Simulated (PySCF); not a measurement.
O$_{2}$, charge +1, doublet, at a GFN2-xTB geometry (a state made from the parent by changing its charge; the spin is typed, not shown lowest).

Here is a job for PySCF.
```python
from pyscf import gto, scf, dft

mol = gto.Mole()
mol.atom = '''
    O    -0.00000000   -0.00000000   -0.54957278
    O     0.00000000    0.00000000    0.54957278
'''
mol.basis = 'def2-sv(p)'
mol.charge = 1
mol.spin = 1
mol.verbose = 4
mol.build()

mf = dft.UKS(mol)
mf.xc = 'lc_wpbe'
mf.kernel()
```

**Question.** Predict the number of basis functions from PySCF with LC-WPBE/def2-SV(P).

**Answer.** 28

**Question.** What is the computed HOMO energy (LC-WPBE/def2-SV(P))?

**Answer.** -23.29 eV

**Question.** Predict the total energy from LC-WPBE/def2-SV(P).

**Answer.** -149.6630 Eh

**Question.** What <S^2> does LC-WPBE/def2-SV(P) give?

**Answer.** 0.751

These values belong to the state on which the SCF converged, which isn't shown to be the lowest.
